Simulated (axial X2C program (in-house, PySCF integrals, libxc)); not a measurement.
Ω levels of BkO⁻ from open-shell CI on f9 s1

Computed with an in-house all-electron X2C program for linear molecules (integrals from PySCF): two-component X2C with atomic mean-field Coulomb and Gaunt terms, basis Bk dyall-v3z, O dyall-av3z (cores contracted in-house). Orbitals come from Hartree–Fock averaged over the configuration Bk f9 s1; CI then distributes these electrons over the f, s shells of Bk. The speed of light was multiplied by 2, so these are model numbers.

R = 1.990 Å (near the minimum of the configuration average).

Active spinors (ω > 0):

| shell | ω | ε (eV) | character |
| --- | --- | --- | --- |
| f | 5/2 | -2.71 | 100% Bk f |
| f | 3/2 | -2.55 | 100% Bk f |
| f | 7/2 | -2.32 | 100% Bk f |
| f | 1/2 | -2.22 | 97% Bk f |
| f | 5/2 | -2.21 | 100% Bk f |
| f | 3/2 | -1.96 | 97% Bk f |
| f | 1/2 | -1.68 | 94% Bk f, 3% Bk d |
| s | 1/2 | 1.69 | 66% Bk s, 32% Bk p |

Lowest levels of this model:

| Ω | energy (cm⁻¹) | g∥ | configuration |
| --- | --- | --- | --- |
| 8 | 0 | 21.98 | 100% f9 s1 |
| 7 | 343 | 18.00 | 100% f9 s1 |
| 7 | 840 | 18.22 | 100% f9 s1 |
| 6 | 944 | 14.23 | 100% f9 s1 |
| 5 | 1583 | 10.48 | 100% f9 s1 |
| 6 | 1627 | 14.53 | 100% f9 s1 |
| 4 | 2254 | 6.82 | 100% f9 s1 |
| 5 | 2406 | 11.02 | 100% f9 s1 |
| 0 | 2688 | 0.00 | 100% f9 s1 |
| 1 | 2722 | 3.34 | 100% f9 s1 |
| 7 | 2780 | 19.72 | 100% f9 s1 |
| 2 | 2826 | 6.49 | 100% f9 s1 |
| 3 | 2895 | 5.50 | 100% f9 s1 |
| 6 | 3006 | 15.87 | 100% f9 s1 |
| 4 | 3065 | 9.60 | 100% f9 s1 |
| 3 | 3076 | 7.46 | 100% f9 s1 |
| 0 | 3095 | 0.00 | 100% f9 s1 |
| 1 | 3154 | 2.87 | 100% f9 s1 |
| 5 | 3262 | 12.32 | 100% f9 s1 |
| 2 | 3291 | 5.17 | 100% f9 s1 |
| 6 | 3314 | 16.00 | 100% f9 s1 |
| 4 | 3479 | 8.50 | 100% f9 s1 |
| 5 | 3606 | 12.86 | 100% f9 s1 |
| 3 | 3628 | 6.59 | 100% f9 s1 |
| 4 | 3680 | 9.73 | 100% f9 s1 |
| 2 | 3889 | 0.31 | 100% f9 s1 |
| 3 | 4148 | 5.33 | 100% f9 s1 |
| 1 | 4374 | 2.71 | 100% f9 s1 |
| 0 | 4384 | 0.00 | 100% f9 s1 |
| 2 | 4387 | 5.13 | 100% f9 s1 |

g∥ is the magnitude of 2⟨Lz + ge Sz⟩ for the +Ω component.

Problem. From Ω and g∥ of the lowest level, whose 2⟨Lz + ge Sz⟩ is positive, find ⟨Sz⟩ and ⟨Lz⟩ (ge = 2.0023).

Solution. Ω = ⟨Lz⟩ + ⟨Sz⟩ = 8 and ⟨Lz⟩ + ge⟨Sz⟩ = 10.990, so ⟨Sz⟩ = 2.98 and ⟨Lz⟩ = 5.02.

Occupations of the active spinors in the lowest level by ω, shell by shell in order of energy: -7/2: 0.00; -5/2: 0.94 0.06; -3/2: 0.93 0.07; -1/2: 0.89 0.11 0.00; 1/2: 0.21 0.79 1.00; 3/2: 1.00 1.00; 5/2: 1.00 1.00; 7/2: 1.00. The leading determinant has weight 0.61 among 106.

This point took 5.6 s on 1 thread of Arm Neoverse N1, on a shared host.

Dynamic correlation is missing, so gaps between terms are too wide and other configurations may lie lower; the lowest level listed is that of this model, not necessarily the ground state. At most 4 roots were kept for each Ω > 0 (twice that for Ω = 0) within 2.2 eV of the lowest, so higher up levels can be missing between those listed; levels with Ω > 0 are doubly degenerate and listed once, Ω = 0 levels singly. For an anion, levels above electron detachment are held by the basis set. Along the bond the averaged SCF switches between close solutions, so this one may not be the lowest.
